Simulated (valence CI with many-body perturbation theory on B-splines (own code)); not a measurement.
# Level structure of Og⁸⁶⁺

Calculated by valence CI with perturbative core correlation (CI+MBPT): four valence electrons over a frozen Dirac-Fock core [Ar] 3d10, a basis of 11 s, 11 p, 10 d, 8 f, 5 g, 2 h functions for each j, with the one-electron correlation potential Σ1 (screened to all orders), the two-electron term Σ2, the three-electron term Σ3, Breit, model QED; selected single and double excitations, second order for the rest, scaled by the run's own slope (own B-spline code, finite nucleus).

No measured spectrum was set against this ion. As an estimate, large intervals hold to a few tenths of a per cent, small ones and those within an open d or f shell to about a per cent. Among the levels kept, up to 260 cm⁻¹ of a level comes from second order outside the variational space, and about a tenth of that is noise between levels of different J, which matters for small intervals. The list stops below the first excitations out of the core. The start configuration was taken from a lighter ion of the sequence.

Levels 1 to 45 of 76, with energies above the lowest level, (4s^2 4p1/2^2) J=0. "Leading %" is the weight of the configuration and term that name the level; weights of strongly mixed levels are sums over their largest components and can fall short, so below about 35 % the name and the second component can differ from the true leading terms, or belong to a minority configuration. In the jj column 3d3/2^4 stands for four electrons in 3d with j = 3/2. Lifetimes count E1, E2, E3, M1 and M2 decay at the calculated energies, and are blank where another channel may lead or the interval is too uncertain; long ones can be off by a factor of two.

```tsv
No.	Configuration	Term	J	E (× 10³ cm⁻¹)	Leading %	Lifetime	g	Leading jj
1	4s2 4p2	3P	0	0.00	67			4s^2 4p1/2^2 (100 %)
2	4s2 4p2	3P	1	10570	100	90.9 ps	1.486	4s^2 4p1/2 4p3/2 (100 %)
3	4s2 4p2	1D	2	10625	66	226 ps	1.150	4s^2 4p1/2 4p3/2 (100 %)
4	4s 4p3	3P°	2	12362	49	10.5 ps	1.490	4s 4p1/2^2 4p3/2 (99 %)
5	4s 4p3	1P°	1	12569	31	26.6 fs	1.126	4s 4p1/2^2 4p3/2 (95 %)
6	4s2 4p 4d	3F°	2	13141	75	12.2 ps	0.747	4s^2 4p1/2 4d3/2 (100 %)
7	4s2 4p 4d	3D°	1	13441	48	9.39 fs	0.834	4s^2 4p1/2 4d3/2 (95 %)
8	4s 4p2 4d	3D	1	14954	49	4.78 ps	0.474	4s 4p1/2^2 4d3/2 (100 %)
9	4s 4p2 4d	3D	2	15021	30	4.21 ps	1.094	4s 4p1/2^2 4d3/2 (100 %)
10	4s2 4p 4d	3P°	2	15077	48	295 fs	1.276	4s^2 4p1/2 4d5/2 (99 %)
11	4s2 4p 4d	3F°	3	15100	46	342 fs	1.095	4s^2 4p1/2 4d5/2 (100 %)
12	4s 4p2 4d	3D	3	16852	39	344 fs	1.321	4s 4p1/2^2 4d5/2 (99 %)
13	4s 4p2 4d	3D	2	16975	26	316 fs	1.041	4s 4p1/2^2 4d5/2 (99 %)
14	4s2 4p 4f	3G	3	17740	73	464 fs	0.808	4s^2 4p1/2 4f5/2 (100 %)
15	4s2 4p 4f	3F	2	17854	45	465 fs	0.875	4s^2 4p1/2 4f5/2 (99 %)
16	4s2 4p 4f	3D	3	18388	53	954 fs	1.190	4s^2 4p1/2 4f7/2 (99 %)
17	4s2 4p 4f	3G	4	18397	42	1.18 ps	1.068	4s^2 4p1/2 4f7/2 (100 %)
18	4s 4p2 4f	3F°	2	19560	47	394 fs	0.647	4s 4p1/2^2 4f5/2 (100 %)
19	4s 4p2 4f	3F°	3	19590	30	451 fs	1.041	4s 4p1/2^2 4f5/2 (99 %)
20	4s 4p2 4f	3F°	4	20176	41	1.10 ps	1.239	4s 4p1/2^2 4f7/2 (100 %)
21	4s 4p2 4f	3F°	3	20242	26	968 fs	1.013	4s 4p1/2^2 4f7/2 (99 %)
22	4s2 4p2	3P	2	21255	66	11.0 ps	1.315	4s^2 4p3/2^2 (99 %)
23	4s2 4p2	1S	0	21393	67	17.2 ps		4s^2 4p3/2^2 (99 %)
24	4s 4p3	3D°	2	22839	50	70.5 fs	1.544	4s 4p1/2 4p3/2^2 (99 %)
25	4s 4p3	3D°	3	22989	99	82.0 fs	1.313	4s 4p1/2 4p3/2^2 (99 %)
26	4s 4p3	3P°	0	23061	96	35.6 fs		4s 4p1/2 4p3/2^2 (96 %)
27	4s 4p3	3P°	1	23197	31	18.6 fs	1.303	4s 4p1/2 4p3/2^2 (96 %)
28	4s 4p3	1D°	2	23200	72	15.3 fs	1.084	4s 4p1/2 4p3/2^2 (94 %)
29	4s 4p3	3P°	1	23226	35	14.0 fs	1.320	4s 4p1/2 4p3/2^2 (99 %)
30	4s2 4p 4d	3D°	2	23962	49	10.7 fs	1.046	4s^2 4p3/2 4d3/2 (93 %)
31	4s2 4p 4d	3F°	3	23986	52	16.2 fs	1.059	4s^2 4p3/2 4d3/2 (99 %)
32	4s2 4p 4d	3P°	0	23997	96	13.2 fs		4s^2 4p3/2 4d3/2 (96 %)
33	4s2 4p 4d	3P°	1	23999	53	12.6 fs	1.071	4s^2 4p3/2 4d3/2 (96 %)
34	4p4	3P	2	24989	60	18.7 fs	1.303	4p1/2^2 4p3/2^2 (89 %)
35	4p4	1S	0	25122	57	19.2 fs		4p1/2^2 4p3/2^2 (87 %)
36	4s 4p2 4d	5D	1	25375	48	618 fs	1.084	4s 4p1/2 4p3/2 4d3/2 (100 %)
37	4s 4p2 4d	5D	0	25378	77	164 fs		4s 4p1/2 4p3/2 4d3/2 (93 %)
38	4s 4p2 4d	5F	2	25382	42	89.6 fs	1.051	4s 4p1/2 4p3/2 4d3/2 (95 %)
39	4s 4p2 4d	5F	3	25429	39	353 fs	1.100	4s 4p1/2 4p3/2 4d3/2 (99 %)
40	4s 4p2 4d	3G	4	25565	34	3.55 ps	1.127	4s 4p1/2 4p3/2 4d3/2 (99 %)
41	4s2 4p 4d	3F°	4	25588	99	30.6 ps	1.234	4s^2 4p3/2 4d5/2 (99 %)
42	4s 4p2 4d	3F	2	25671	61	21.0 fs	0.928	4s 4p1/2 4p3/2 4d3/2 (97 %)
43	4s2 4p 4d	1D°	2	25681	44	441 fs	1.205	4s^2 4p3/2 4d5/2 (99 %)
44	4s 4p2 4d	1F	3	25705	29	15.1 fs	1.035	4s 4p1/2 4p3/2 4d3/2 (100 %)
45	4s 4p2 4d	3D	1	25727	29	14.3 fs	1.029	4s 4p1/2 4p3/2 4d3/2 (99 %)
```

The ionisation energy to 4s2 4p 2P°_1/2 of the next ion comes out as 9008.1 eV. All 76 levels together are meant to be complete up to 28030 × 10³ cm⁻¹.

The calculation behind this took 67 s on one thread of AMD EPYC 9R45 (Zen 5). The host was shared with other jobs, which can slow a run.
